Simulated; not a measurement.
An input meant for cis-TiMe2(acac)2 (C12H20O4Ti) (charge 0, singlet).

```yaml
crystal:
  periodic: [false, false, false]
  atoms:
    - {symbol: Ti, position_ang: [1.085589, 0.075190, 0.792010]}
    - {symbol: C, position_ang: [0.572949, -0.367258, 2.784170]}
    - {symbol: H, position_ang: [1.476990, -0.842894, 3.222424]}
    - {symbol: H, position_ang: [-0.296717, -1.042665, 2.885937]}
    - {symbol: H, position_ang: [0.366958, 0.599289, 3.292768]}
    - {symbol: C, position_ang: [3.154197, 0.316011, 0.987298]}
    - {symbol: H, position_ang: [3.649839, -0.650909, 1.215901]}
    - {symbol: H, position_ang: [3.370695, 1.040777, 1.801855]}
    - {symbol: H, position_ang: [3.566504, 0.720251, 0.036728]}
    - {symbol: O, position_ang: [-1.177223, -0.067049, 0.637102]}
    - {symbol: C, position_ang: [-1.989783, 0.849143, 0.355258]}
    - {symbol: C, position_ang: [-3.454832, 0.483100, 0.217095]}
    - {symbol: C, position_ang: [-1.617844, 2.229943, 0.185252]}
    - {symbol: C, position_ang: [-0.330741, 2.710796, 0.405483]}
    - {symbol: C, position_ang: [0.001357, 4.175011, 0.290464]}
    - {symbol: O, position_ang: [0.671873, 1.945212, 0.732528]}
    - {symbol: H, position_ang: [-3.941787, 1.036357, -0.610327]}
    - {symbol: H, position_ang: [-3.552733, -0.606680, 0.059480]}
    - {symbol: H, position_ang: [-3.992992, 0.750059, 1.151666]}
    - {symbol: H, position_ang: [-2.404238, 2.953227, -0.070883]}
    - {symbol: H, position_ang: [-0.876786, 4.789939, 0.021868]}
    - {symbol: H, position_ang: [0.795390, 4.313247, -0.472333]}
    - {symbol: H, position_ang: [0.422452, 4.535097, 1.251847]}
    - {symbol: O, position_ang: [1.089691, -1.914143, 0.546795]}
    - {symbol: C, position_ang: [0.578481, -2.692924, -0.335394]}
    - {symbol: C, position_ang: [0.553246, -4.158125, 0.017977]}
    - {symbol: C, position_ang: [0.106297, -2.240400, -1.585305]}
    - {symbol: C, position_ang: [0.282927, -0.900497, -1.993053]}
    - {symbol: C, position_ang: [-0.006620, -0.476871, -3.411672]}
    - {symbol: O, position_ang: [0.721676, 0.014863, -1.211794]}
    - {symbol: H, position_ang: [0.156805, -4.790134, -0.797362]}
    - {symbol: H, position_ang: [1.577849, -4.490524, 0.282213]}
    - {symbol: H, position_ang: [-0.067331, -4.298296, 0.927158]}
    - {symbol: H, position_ang: [-0.285005, -2.971993, -2.303978]}
    - {symbol: H, position_ang: [-0.427558, -1.294577, -4.024853]}
    - {symbol: H, position_ang: [0.929335, -0.113229, -3.884336]}
    - {symbol: H, position_ang: [-0.708920, 0.381624, -3.400008]}
basis:
  gaussian: {orbitals: def2-mTZVPP, fitting: {mean_field: def2-universal-jkfit}}
magnetization: {spin_polarized: true, initial_magnetization: 1}
hamiltonian: {xc: {name: SPW92}}
scf: {lower_state_search: full}
```

```sh
$ dft run in.yaml --threads 2 --pin off --events-out ev --progress --plain --max-ram 22528MiB --backend cuda --devices 0, --max-vram 18GiB
```

Output, abridged:

```
Error: a molecule whose nuclei and cores have a total charge of 146 cannot have a net charge of 0 together with 1 unpaired electrons
```

(1) What is wrong with this run?

## Answers

(1) The number of unpaired electrons doesn't fit the electron count. The input was rejected before any iteration.

The run behind this (37 atoms in its input) lasted 0.05 s of wall time on one NVIDIA H100 GPU, with 2 threads of AMD EPYC 7R13. The host and GPU were shared with other jobs. The program was a development build.
